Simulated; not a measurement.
Basis-set extrapolation for `OC1CB1F` (PBE0-D4/def2-TZVP geometry, frozen core). Multiplicity 1, RHF reference.

```json
{"": "HF", "def2-TZVPP": "-277.150997", "def2-QZVPP": "-277.163565"}
{"": "MP2 correlation", "def2-TZVPP": "-0.908696", "def2-QZVPP": "-0.979929"}
{"": "CCSD(T) correlation", "def2-TZVPP": "-0.967025", "def2-QZVPP": "not run"}
```

Energies in hartree. Use E(X) = E(∞) + A·exp(−7.88·√X) for Hartree–Fock and E(X) = E(∞) + B·X^(−2.97) for correlation, with X = 3 and 4, and add CCSD(T) minus MP2 of the smaller set to the MP2 limit.

Task: What is the CCSD(T) energy at the basis-set limit?

Result: HF limit: -277.163565 + (-0.012568) × 0.13774 = -277.16530. MP2 limit: -0.979929 + (-0.071233) × 0.74074 = -1.03269. Higher-order term: -0.967025 − (-0.908696) = -0.05833. Total: -278.25632 hartree, 363.1 kJ/mol below CCSD(T)/def2-TZVPP.

Wall-clock times of runs on this molecule (9 atoms): PBE0-D4/def2-TZVPP single point, 3.4 s; PBE0-D4/def2-TZVP vibrational analysis, 2.4 min. They ran on 2 threads of Arm Neoverse V1. The hosts were shared, so the times are rough. The program was a development build.
